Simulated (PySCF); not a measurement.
Level of theory: PBE-D3(BJ)/def2-TZVP // PBE-D3(BJ)/def2-SVP run with PySCF. Isolated molecules, 0 K electronic values unless said otherwise. One relaxed conformer stands for a flexible species; it need not be the lowest. 

Reference species: [Y(CH3)3] (neutral, multiplicity 1).

```
Quantity                                                       Result
------------------------------------------------------------  -------
mean distance from the central atom to its bonded neighbours  2.334 Å
charge on the central atom (Mulliken)                          1.29 e
HOMO–LUMO gap                                                 2.77 eV
```

Changed species: [Y(CH3)2(Br)] (1 of 3 CH3 replaced by Br; the reference has 0 of 3 CH3 replaced by Br).

Predict the effect on the mean distance from the central atom to its bonded neighbours, charge on the central atom (Mulliken) and HOMO–LUMO gap.

the mean distance from the central atom to its bonded neighbours goes up by 0.086 Å, to 2.420 Å; the charge on the central atom (Mulliken) falls by 0.06 e, to 1.23 e; the HOMO–LUMO gap stays essentially unchanged.
